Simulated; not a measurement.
Reactions of `CO[SiH2]S`.

Isolated molecules relaxed with PBE0-D4/def2-TZVP; ΔE leaves out vibrations. CBS: MP2 limit from def2 TZ/QZ plus the TZ coupled-cluster correction, frozen cores. This one scheme is used for every species. DFT in def2-TZVPP. Open shells (•) are unrestricted, without spin–orbit coupling. For Ge outer-core shells are correlated without core-valence functions, which leaves a few kJ/mol of doubt a bond. Scalar relativity is left out up to krypton. Each species was taken in one conformer, which may not be the lowest. Close contacts that the SMILES don't draw, and that count in the energies: S···Al 2.57 Å in `C=[C]([AlH2])[SiH2]S`.

| reaction | B2PLYP (kJ/mol) | HF/CBS(def2) (kJ/mol) | PBE-D4 (kJ/mol) | ωB97X-V (kJ/mol) |
| --- | --- | --- | --- | --- |
| `CO[SiH2]S` + `C=[CH][AlH2]` → `C=[C]([AlH2])[SiH2]S` + CH₃OH | 76 | 107 | 43 | 67 |
| `CO[SiH2]S` + `CCC(=O)O` → `CCCC(=O)O` + `O[SiH2]S` | -54 | -45 | -56 | -54 |
| `CO[SiH2]S` + CH₃SH → `CO[SiH2]SC` + H₂S | -6 | 0 | -11 | -8 |
| `CO[SiH2]S` + `OCS` → `SCO[SiH2]S` + CH₃OH | -10 | -3 | -16 | -12 |
| `CO[SiH2]S` + H₂ → `CO[SiH3]` + H₂S | 39 | 21 | 50 | 42 |
| `CO[SiH2]S` + H₂S → `S[SiH2]S` + CH₃OH | 41 | 51 | 25 | 38 |
| `CO[SiH2]S` + `N[SiH2]O[SiH2][SiH3]` → `[SiH3][SiH2]O[SiH2]S` + `CO[SiH2]N` | -3 | -2 | -3 | -2 |
| `CO[SiH2]S` + `[CH3]`• → `CO[SiH]S`• + CH₄ | -70 | -33 | -91 | -68 |
| `CO[SiH2]S` + H–F → `CO[SiH2]F` + H₂S | -100 | -118 | -79 | -95 |
| `CO[SiH2]S` + `NC[S][GeH3]` → `CO[SiH2][S][GeH3]` + `NCS` | 3 | 0 | 3 | 2 |

Q: Give the CCSD(T)/CBS values in the same order. (Estimate.)

A: the program gave: 65, -60, -9, -13, 45, 37, -3, -66, -90, 1 kJ/mol.

Largest T1 diagnostic: 0.015, for `CO[SiH]S`•.

Wall-clock times of runs on species here (2 to 14 atoms): PBE-D4/def2-TZVPP single point (26 runs), 0.1 to 10 s each on 2 to 4 threads, plus one NVIDIA H100 GPU for 4 of the runs; PBE0-D4/def2-TZVP vibrational analysis (20 runs), 0.15 s to 3.7 min each on 2 to 4 threads, plus one NVIDIA H100 GPU for 2 of the runs. They ran on various AMD EPYC, Arm Neoverse and Intel Xeon processors (where recorded). Some hosts and some GPUs were shared with other jobs. The program was a development build.
